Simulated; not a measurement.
The numbers below are computed, except where a source is named.
Species: U IV. Configuration: [Rn] 5f3.

Level of theory: scalar-relativistic Kohn-Sham, Slater X-alpha with alpha = 0.634, spin-polarised, spherical densities, point nucleus; open shells are filled with parallel spins first (spin-orbit coupling, left out, can overturn this in heavy ions) (a radial shooting solver on a logarithmic mesh with Libxc functionals).

Energy parts (hartree):
total: -27932.0203
kinetic: 32894.3609
electron-nucleus: -70721.3394
Hartree: 10320.4112
exchange: -425.4530

Orbitals (lengths in bohr, moments of r in powers of bohr; r(90%) holds 90 % of the orbital's charge):
orbital,occ.,eigenvalue (hartree),r(90%)
1s up,1,-4262.631,0.0253
1s down,1,-4262.631,0.0253
2s up,1,-797.3412,0.0895
2s down,1,-797.3409,0.0895
2p up,3,-662.2789,0.0874
2p down,3,-662.2786,0.0874
3s up,1,-201.7592,0.217
3s down,1,-201.7502,0.217
3p up,3,-164.3004,0.228
3p down,3,-164.2911,0.228
3d up,5,-131.8614,0.214
3d down,5,-131.8540,0.214
4s up,1,-51.88867,0.458
4s down,1,-51.88175,0.458
4p up,3,-39.66277,0.499
4p down,3,-39.65638,0.499
4d up,5,-27.39077,0.531
4d down,5,-27.38377,0.530
4f up,7,-14.37486,0.551
4f down,7,-14.36493,0.551
5s up,1,-12.13245,0.942
5s down,1,-12.09764,0.941
5p up,3,-8.35177,1.07
5p down,3,-8.30605,1.07
5d up,5,-4.39279,1.29
5d down,5,-4.33483,1.29
5f up,3,-0.89709,2.29
5f down,0,-0.83367,2.35
6s up,1,-2.54743,2.08
6s down,1,-2.48067,2.09
6p up,3,-1.62928,2.57
6p down,3,-1.57390,2.59

The highest occupied level is 5f up at -24.411 eV. The density falls to 0.001 e/bohr^3 at r = 3.63 bohr. Spin moment in Bohr magnetons: 3. For comparison, the ionisation energy in NIST's Atomic Spectra Database is 37 eV (measured). In exact Kohn-Sham theory the highest level is minus the ionisation energy, but local and semilocal functionals leave it too shallow, through self-interaction and a potential that decays too fast; potentials with the right tail come closer.

The run behind this took 0.45 s on one thread (processor not recorded).
